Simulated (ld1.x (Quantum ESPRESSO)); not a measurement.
## Bi (Z = 83): RRKJ pseudisation with PBE, scalar-relativistic reference atom.

bismuth (Bi), norm-conserving RRKJ (Kleinman–Bylander form), made with ld1.x (Quantum ESPRESSO) 7.5 (PBE, scalar-relativistic). Core [Xe] 4f14 5d10, reference 6s2 6p3. Waves: 6s (bound): rc 1.70 bohr; 6d channel at -0.05 Ry: rc 1.95 bohr; 6p (bound): rc 2.65 bohr. Local part: the p channel. Core correction: none.

All-electron outer shells of the reference configuration (PBE, scalar-relativistic, ld1.x):

```tsv
shell	level (eV)	outermost node (bohr)	outermost maximum (bohr)
5p	-95.86	0.48	0.86
5d	-27.08	0.51	1.03
6s	-14.48	0.98	1.88
6p	-4.57	1.14	2.44
```

(1) Does this generation succeed?

Answers

(1) No. ld1.x (Quantum ESPRESSO) 7.5 stopped with "compute_chi: n is too large": the Bessel-function wave could not be built (negative determinant in compute_phi), and the routine for χ then failed on it.

Timing: the run behind this lasted 0.15 s of wall time on one thread (processor not recorded).
